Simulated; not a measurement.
Reactions of `CC1=CC(C)=[O+][Ga-]([F])([F])[O]1`.

Isolated molecules relaxed with PBE0-D4/def2-TZVP; ΔE leaves out vibrations. CCSD(T)/CBS adds triple-zeta CCSD(T) − MP2 to the extrapolated MP2 energy (def2 sets, frozen cores). This one scheme is used for every species, atoms too. For atomizations the MP2-based limit and the directly extrapolated one differ by several kJ/mol either way, and by 10 to 25 for some Ge, Se and Sn compounds, so smaller differences from it don't rank the levels. Functionals use def2-TZVPP. Open shells (•) are unrestricted, without spin–orbit coupling. Spin–orbit coupling would lower the free atoms: a little for C, F, O; clearly for Ga. For Ga, Ti outer-core shells are correlated without core-valence functions, so the limit isn't a true one: a few kJ/mol of doubt a bond, and 10 to 20 or more in all where bonds break to atoms. Scalar relativity is left out up to krypton. One conformer a species, not always the lowest.

```csv
reaction,CCSD(T)/CBS(def2) (kcal/mol)
`CC1=CC(C)=[O+][Ga-]([F])([F])[O]1` → 5 C• + 2 F• + Ga• + 7 H• + 2 O•,1766.2
`CC1=CC(C)=[O+][Ga-]([F])([F])[O]1` + `[OH][Ti]([OH])([OH])[OH]` → `CC1=CC(C)=[O+][Ti-]([OH])([OH])([OH])[O]1` + `[OH][Ga]([F])[F]`,19.6
`CC1=CC(C)=[O+][Ga-]([F])([F])[O]1` + HCl → `CC1=CC(C)=[O+][Ga-]([F])([Cl])[O]1` + H–F,-8.2
`CC1=CC(C)=[O+][Ga-]([F])([F])[O]1` + `[CH3][Al]([OH])[F]` → `CC1=CC(C)=[O+][Al-]([CH3])([F])[O]1` + `[OH][Ga]([F])[F]`,?
```

Fill in the missing values. (An estimate is asked.)

Computed: `CC1=CC(C)=[O+][Ga-]([F])([F])[O]1` + `[CH3][Al]([OH])[F]` → `CC1=CC(C)=[O+][Al-]([CH3])([F])[O]1` + `[OH][Ga]([F])[F]`: 0.0 kcal/mol.

Largest T1 diagnostic: 0.024, for `[OH][Ti]([OH])([OH])[OH]`.

Wall times of runs on species here (2 to 21 atoms): PBE0-D4/def2-TZVPP single point (9 runs), 0.15 to 6.5 s each on 2 to 4 threads, plus one NVIDIA H100 GPU for 4 of the runs; CCSD(T)/def2-TZVPP single point (9 runs), 0.25 s to 4.4 min each on 2 to 4 threads, plus one NVIDIA H100 GPU for 4 of the runs. They ran on various AMD EPYC and Arm Neoverse processors (where recorded). Some hosts and some GPUs were shared with other jobs. The program was a development build.
